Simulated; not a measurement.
The fluorine ion F+, configuration 1s1.5 2s2 2p4 3p0.5 (fractional occupations, a model configuration).

Calculated with a radial shooting solver on a logarithmic mesh with Libxc functionals: scalar-relativistic Kohn-Sham, PBEsol, spin-polarised, spherical densities, finite nucleus; open shells are filled with parallel spins first; Fermi nuclear charge, rms radius 2.8976 fm.

Energy parts (hartree):
part                      energy
total                  -86.07314
kinetic                 85.98047
electron-nucleus      -202.38655
Hartree                 38.76414
exchange-correlation    -8.43121

Orbitals (lengths in bohr, moments of r in powers of bohr; r(max) is where P^2 peaks):
orbital,occ.,eigenvalue (hartree),<r^4>,r(max)
1s up,1,-26.94259,0.004235,0.1131
1s down,0.5,-26.30722,0.004339,0.1135
2s up,1,-2.12282,1.814,0.7180
2s down,1,-1.94471,2.051,0.7315
2p up,3,-1.43770,2.166,0.6218
2p down,1,-1.25012,2.727,0.6442
3p up,0.5,-0.23206,617.6,3.582

The highest occupied level is 3p up at -6.315 eV. Summed over all electrons, <r^2> = 15.84 bohr^2, which gives a Langevin (diamagnetic) susceptibility term of -12.5 x 10^-6 cm^3/mol. The spin density at the nucleus is 115.4 e/bohr^3 (1s 114.6, 2s 0.9). The density falls to 0.001 e/bohr^3 at r = 3.41 bohr. Spin moment in Bohr magnetons: 3.

Cost: the run behind this needed 0.09 s on one thread (processor not recorded).
